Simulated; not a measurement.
A set of 12 reactions (atomization), with CCSD(T)/CBS values in kJ/mol:

```tsv
reaction	ΔE
`[AlH2][NH]C#C[SiH3]` → Al• + 2 C• + 6 H• + N• + Si•	3855.8
`[CH3][GeH]([NH2])[OH]` → C• + Ge• + 7 H• + N• + O•	3828.3
`IC1CO1` → 2 C• + 3 H• + I• + O•	2543.5
`[GeH3][SiH2][GeH3]` → 2 Ge• + 8 H• + Si•	2946.4
`C1S[SiH2][Se]1` → C• + 4 H• + S• + Se• + Si•	2626.6
`C[Si](O)(O)F` → C• + F• + 5 H• + 2 O• + Si•	4119.9
`N=C(N)Cl` → C• + Cl• + 3 H• + 2 N•	2534.1
`COC(N)(F)F` → 2 C• + 2 F• + 5 H• + N• + O•	4238.7
`[F][Ga-]1([Cl])[O]C=CC=[O+]1` → 3 C• + Cl• + F• + Ga• + 3 H• + 2 O•	4749.6
`BS[SiH2][SiH2][SiH3]` → B• + 9 H• + S• + 3 Si•	4280.8
`C[Si]Cl` → C• + Cl• + 3 H• + Si•	2035.6
`F[C@H]1C[Si@@H]1Cl` → 2 C• + Cl• + F• + 4 H• + Si•	3271.7
```

Program: an electronic-structure code. Geometries: PBE0-D4/def2-TZVP. ΔE: electronic, gas phase. CCSD(T)/CBS is the MP2 limit (def2-TZVPP, def2-QZVPP) plus CCSD(T) − MP2 in def2-TZVPP, frozen cores. Small cases extrapolate CCSD(T) itself. Functionals use def2-TZVPP. B3LYP here is the variant with VWN-RPA as its local correlation; programs differ in this. No spin–orbit coupling; open shells (•) take unrestricted orbitals. Spin–orbit coupling would lower the free atoms: a little for Al, B, C, Cl, F, O, S, Si; clearly for Ga, Ge, Se; strongly for I. def2 core potentials past Kr. Bonds to Ga, Ge, I, Se are less sure, by a few kJ/mol each and by 10 to 20 or more in all where they break to atoms, as the def2 sets lack core-valence functions. Scalar relativity is left out up to krypton. Each species was taken in one conformer, which may not be the lowest.

Problem. Give the mean, mean absolute and largest difference (level minus CCSD(T)/CBS, kJ/mol) for: r2SCAN-D4, ωB97M-V, B2PLYP, B3LYP, HF/def2-TZVPP, SCS-MP2/def2-TZVPP, CCSD/def2-TZVPP, CCSD(T)/def2-TZVPP, HF/def2-QZVPP, MP2/def2-QZVPP, SCS-MP2/def2-QZVPP, HF/CBS(def2), MP2/CBS(def2), CCSD/CBS(def2). (Estimate.)

Solution. The program gave:
```json
{"level": "r2SCAN-D4", "mean": "8.4", "mean absolute": "18.3", "largest": "58.6"}
{"level": "ωB97M-V", "mean": "3.7", "mean absolute": "17.6", "largest": "-41.7"}
{"level": "B2PLYP", "mean": "-47.3", "mean absolute": "47.3", "largest": "-70.9"}
{"level": "B3LYP", "mean": "-48.1", "mean absolute": "49.7", "largest": "-82.9"}
{"level": "HF/def2-TZVPP", "mean": "-986.0", "mean absolute": "986.0", "largest": "-1392.8"}
{"level": "SCS-MP2/def2-TZVPP", "mean": "-53.7", "mean absolute": "53.7", "largest": "-92.3"}
{"level": "CCSD/def2-TZVPP", "mean": "-152.4", "mean absolute": "152.4", "largest": "-225.1"}
{"level": "CCSD(T)/def2-TZVPP", "mean": "-95.0", "mean absolute": "95.0", "largest": "-123.3"}
{"level": "HF/def2-QZVPP", "mean": "-981.1", "mean absolute": "981.1", "largest": "-1386.6"}
{"level": "MP2/def2-QZVPP", "mean": "21.8", "mean absolute": "47.6", "largest": "145.2"}
{"level": "SCS-MP2/def2-QZVPP", "mean": "9.7", "mean absolute": "21.1", "largest": "47.9"}
{"level": "HF/CBS(def2)", "mean": "-980.4", "mean absolute": "980.4", "largest": "-1385.7"}
{"level": "MP2/CBS(def2)", "mean": "60.6", "mean absolute": "74.9", "largest": "192.6"}
{"level": "CCSD/CBS(def2)", "mean": "-58.2", "mean absolute": "58.2", "largest": "-108.8"}
```

The largest T1 diagnostic in the set is 0.018, for Al• (customary mark 0.045).

CCSD(T)/CBS is a level of theory with its own doubt, and the functionals carry their triple-zeta basis error, so these figures describe this set and don't rank the functionals.

Wall-clock times of runs on species here (6 to 14 atoms): PBE0-D4/def2-TZVPP single point (12 runs), 1.8 to 9.5 s each on 2 to 4 threads, plus one NVIDIA H100 GPU for one of the runs; B97M-V/def2-TZVPP single point (10 runs), 3.8 to 14 s each on 2 to 4 threads, plus one NVIDIA H100 GPU for one of the runs; wB97M-V/def2-TZVPP single point (12 runs), 5.5 to 18 s each on 2 to 4 threads, plus one NVIDIA H100 GPU for one of the runs; CCSD(T)/def2-QZVPP single point, 20 s on one NVIDIA H100 GPU, with 2 threads; PBE0-D4/def2-TZVP relaxation (12 runs), 14 to 73 s each on 2 to 4 threads, plus one NVIDIA H100 GPU for 2 of the runs; PBE0-D4/def2-TZVP vibrational analysis (10 runs), 54 s to 5.1 min each on 2 to 4 threads, plus one NVIDIA H100 GPU for 2 of the runs. They ran on various AMD EPYC, Arm Neoverse and Intel Xeon processors (where recorded). Some hosts and some GPUs were shared, and the program was a development build.
